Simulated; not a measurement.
Input (B2GP-PLYP/def2-TZVPD):

Input:
```yaml
crystal:
  periodic: [false, false, false]
  atoms:
    - {symbol: C, position_ang: [2.01962942, 0.03654930, -0.25219718]}
    - {symbol: C, position_ang: [0.84107937, -0.24744500, 0.00776197]}
    - {symbol: C, position_ang: [-0.56243470, -0.49639828, 0.27901808]}
    - {symbol: O, position_ang: [-1.41500704, 0.62914212, -0.10445646]}
    - {symbol: H, position_ang: [-0.75143795, -0.68065096, 1.34701849]}
    - {symbol: H, position_ang: [-0.94041737, -1.37362502, -0.26678270]}
    - {symbol: H, position_ang: [-0.77773291, 1.26490288, -0.45208132]}
basis:
  gaussian:
    orbitals: def2-TZVPD
hamiltonian:
  xc: {name: B2GP-PLYP}
total_charge: -1
magnetization: {spin_polarized: false}
correlation: {electrons: outside_noble_gas}
```

Output:

```
WARN dft: RAYON_NUM_THREADS=4 ignored (pool sized by the plan → 4); use --threads N
Functional definition: B2GP-PLYP
integrals: 0.24 GiB planned
1173 factors; integrals over basis functions are off by at most 9.1e-4 eV
mean field: 0.86 GiB planned
mean field evaluation 1: about -5189.7066 eV, gradient 3.5e1 eV
mean field evaluation 2: about -5189.7076 eV, gradient 3.5e1 eV
mean field evaluation 4: about -5193.0980 eV, gradient 5.8e0 eV
mean field evaluation 8: about -5193.1921 eV, gradient 3.3e-1 eV
mean field evaluation 16: about -5193.1926 eV, gradient 1.6e-4 eV
mean field -5193.19256399 eV, -190.8463066544 hartree, gradient 7.8e-6 eV, S^2 0.000000; 0 other end points of the search recorded, 0 dependent functions left out
4 core orbitals not correlated
reference -5193.19268253 eV, -190.8463110106 hartree; 11, 11 occupied and 163, 163 virtual orbitals, 1173 factors
second order -22.61801343 eV of doubles, -0.00000000 eV of singles
Total energy: -5201.33516736 eV, -191.1455418090 hartree
```
